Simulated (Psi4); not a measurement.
HO3S, charge -1, singlet, at a GFN2-xTB geometry (a state made from the parent by changing its charge) (a gas-phase anion, which may not be bound at this level); HF/pcseg-1 in Psi4 1.11.

Here is a job for Psi4.
```
memory 2 GB

molecule {
-1 1
  O    -0.30337657    1.37094129    0.14916757
  S    -0.22682072   -0.02602722   -0.35122204
  O    -0.98528832   -0.96344190    0.49967529
  O     1.51716200   -0.40113072   -0.00777511
  H     1.80115449    0.36548603    0.49101065
}

set basis pcseg-1

energy('scf')
print_variables()
```

What the program printed (banner, timings and long lists left out):

```
   => Loading Basis Set <=

    Name: PCSEG-1
    Role: ORBITAL
    Keyword: BASIS

         ---------------------------------------------------------
                                   SCF
               by Justin Turney, Rob Parrish, Andy Simmonett
                          and Daniel G. A. Smith
                              RHF Reference
         ---------------------------------------------------------

  ==> Geometry <==

    Molecular point group: c1
    Full point group: C1

    Geometry (in Angstrom), charge = -1, multiplicity = 1:

       Center              X                  Y                   Z               Mass
    ------------   -----------------  -----------------  -----------------  -----------------
         O           -0.281368346966     1.375411535618     0.155103733117    15.994914619570
         S           -0.204812496966    -0.021556974382    -0.345285876883    31.972071174400
         O           -0.963280096966    -0.958971654382     0.505611453117    15.994914619570
         O            1.539170223034    -0.396660474382    -0.001838946883    15.994914619570
         H            1.823162713034     0.369956275618     0.496946813117     1.007825032230

  Running in c1 symmetry.

  Rotational constants: A =      0.30317  B =      0.25220  C =      0.15714 [cm^-1]
  Rotational constants: A =   9088.69287  B =   7560.78393  C =   4710.84446 [MHz]
  Nuclear repulsion =  180.194173501609271

  Charge       = -1
  Multiplicity = 1
  Electrons    = 42
  Nalpha       = 21
  Nbeta        = 21

  ==> Algorithm <==

  SCF Algorithm Type is DF.
  DIIS enabled.
  MOM disabled.
  Fractional occupation disabled.
  Guess Type is SAD.
  Energy threshold   = 1.00e-06
  Density threshold  = 1.00e-06
  Integral threshold = 1.00e-12

  ==> Primary Basis <==

  Basis Set: PCSEG-1
    Blend: PCSEG-1
    Number of shells: 29
    Number of basis functions: 65
    Number of Cartesian functions: 69
    Spherical Harmonics?: true
    Max angular momentum: 2

   => Loading Basis Set <=

    Name: (PCSEG-1 AUX)
    Role: JKFIT
    Keyword: DF_BASIS_SCF

  ==> Integral Setup <==

  SCF_SUBTYPE=INCORE selected. In-core MEM_DF algorithm will be used.
  Using in-core AOs.

  ==> MemDFJK: Density-Fitted J/K Matrices <==

    J tasked:                   Yes
    K tasked:                   Yes
    wK tasked:                   No
    Algorithm:                 Core
    Schwarz Cutoff:           1E-12
    Mask sparsity (%):       0.3787
    Fitting Condition:        1E-10

   => Auxiliary Basis Set <=

  Basis Set: (PCSEG-1 AUX)
    Blend: DEF2-UNIVERSAL-JKFIT
    Number of shells: 119
    Number of basis functions: 377
    Number of Cartesian functions: 454
    Spherical Harmonics?: true
    Max angular momentum: 4

  Minimum eigenvalue in the overlap matrix is 1.7932745761E-02.
  Reciprocal condition number of the overlap matrix is 4.5716965983E-03.
    Using symmetric orthogonalization.

  ==> Pre-Iterations <==

  SCF Guess: Superposition of Atomic Densities via on-the-fly atomic UHF (no occupation information).

   -------------------------
    Irrep   Nso     Nmo
   -------------------------
     A         65      65
   -------------------------
    Total      65      65
   -------------------------

  ==> Iterations <==

                           Total Energy        Delta E     RMS |[F,P]|

   @DF-RHF iter SAD:  -621.83822795745095   -6.21838e+02   0.00000e+00
   @DF-RHF iter   1:  -622.35131369143880   -5.13086e-01   1.12754e-02 DIIS/ADIIS
   @DF-RHF iter   2:  -622.47203183559418   -1.20718e-01   7.77769e-03 DIIS/ADIIS
   @DF-RHF iter   3:  -622.56491191019097   -9.28801e-02   6.69207e-04 DIIS/ADIIS
   @DF-RHF iter   4:  -622.56600243157334   -1.09052e-03   2.23542e-04 DIIS/ADIIS
   @DF-RHF iter   5:  -622.56611830536656   -1.15874e-04   8.92889e-05 DIIS
   @DF-RHF iter   6:  -622.56613787359447   -1.95682e-05   2.15277e-05 DIIS
   @DF-RHF iter   7:  -622.56614114903823   -3.27544e-06   7.38026e-06 DIIS
   @DF-RHF iter   8:  -622.56614153386090   -3.84823e-07   2.78418e-06 DIIS
   @DF-RHF iter   9:  -622.56614157145657   -3.75957e-08   1.22241e-06 DIIS
   @DF-RHF iter  10:  -622.56614157887543   -7.41886e-09   4.22302e-07 DIIS
  Energy and wave function converged.

  ==> Post-Iterations <==

    Orbital Energies [Eh]
    ---------------------

    Doubly Occupied:

       1A    -91.911230     2A    -20.344147     3A    -20.297967
       4A    -20.296655     5A     -8.899945     6A     -6.593698
       7A     -6.592951     8A     -6.589347     9A     -1.219666
      10A     -1.115745    11A     -1.096546    12A     -0.630487
      13A     -0.471430    14A     -0.431081    15A     -0.419365
      16A     -0.393291    17A     -0.311410    18A     -0.264646
      19A     -0.258414    20A     -0.235435    21A     -0.168240

    Virtual:

      22A      0.360322    23A      0.387113    24A      0.440735
      25A      0.492341    26A      0.601939    27A      0.712412
      28A      0.762793    29A      0.773177    30A      1.005624
      31A      1.078398    32A      1.094888    33A      1.157612
      34A      1.167194    35A      1.176448    36A      1.315971
      37A      1.322245    38A      1.380904    39A      1.434152
      40A      1.447968    41A      1.474300    42A      1.491460
      43A      1.580962    44A      1.758618    45A      2.002004
      46A      2.019300    47A      2.142728    48A      2.251099
      49A      2.337526    50A      2.734020    51A      2.759159
      52A      2.765918    53A      2.774098    54A      2.787394
      55A      2.817421    56A      2.950699    57A      2.965733
      58A      3.016650    59A      3.050899    60A      3.151867
      61A      3.284556    62A      3.311542    63A      3.482942
      64A      3.597229    65A      4.102244

    Final Occupation by Irrep:
              A
    DOCC [    21 ]
    NA   [    21 ]
    NB   [    21 ]

  @DF-RHF Final Energy:  -622.56614157887543

   => Energetics <=

    Nuclear Repulsion Energy =            180.1941735016092707
    One-Electron Energy =               -1228.4372192862831525
    Two-Electron Energy =                 425.6769042057985075
    Total Energy =                       -622.5661415788754312

Computation Completed

Properties will be evaluated at   0.000000,   0.000000,   0.000000 [a0]

Properties computed using the SCF density matrix

 Multipole Moments:

 ------------------------------------------------------------------------------------
     Multipole            Electronic (a.u.)      Nuclear  (a.u.)        Total (a.u.)
 ------------------------------------------------------------------------------------

 L = 1.  Multiply by 2.5417464519 to convert [e a0] to [Debye]
 Dipole X            :         -1.2771363            1.7051698            0.4280335
 Dipole Y            :         -0.1088328            0.3463489            0.2375161
 Dipole Z            :         -0.9591114            0.4599266           -0.4991848
 Magnitude           :                                                    0.6991509

 ------------------------------------------------------------------------------------

  Variable Map:
  ----------------------------------------------------------------------------
  "CURRENT ENERGY"           =>    -622.566141578875
  "CURRENT REFERENCE ENERGY" =>    -622.566141578875
  "DD SOLVATION ENERGY"      =>       0.000000000000
  "HF KINETIC ENERGY"        =>     623.238678220817
  "HF POTENTIAL ENERGY"      =>   -1245.804819799692
  "HF TOTAL ENERGY"          =>    -622.566141578875
  "HF VIRIAL RATIO"          =>       1.998920900346
  "NUCLEAR REPULSION ENERGY" =>     180.194173501609
  "ONE-ELECTRON ENERGY"      =>   -1228.437219286283
  "PCM POLARIZATION ENERGY"  =>       0.000000000000
  "PE ENERGY"                =>       0.000000000000
  "SCF ITERATION ENERGY"     =>    -622.566141578875
  "SCF ITERATIONS"           =>      10.000000000000
  "SCF TOTAL ENERGY"         =>    -622.566141578875
  "TWO-ELECTRON ENERGY"      =>     425.676904205799

  Array Variable Map:
  ----------------------------------------------------------------------------
  "CURRENT DIPOLE"           =>       0.428033483559 ... -0.499184763411 1 by 3
  "SCF DIPOLE"               =>       0.428033483559 ... -0.499184763411 1 by 3
  "SCF TOTAL ENERGIES"       =>    -621.838227957451 ... -622.566141578875 1 by 11
```
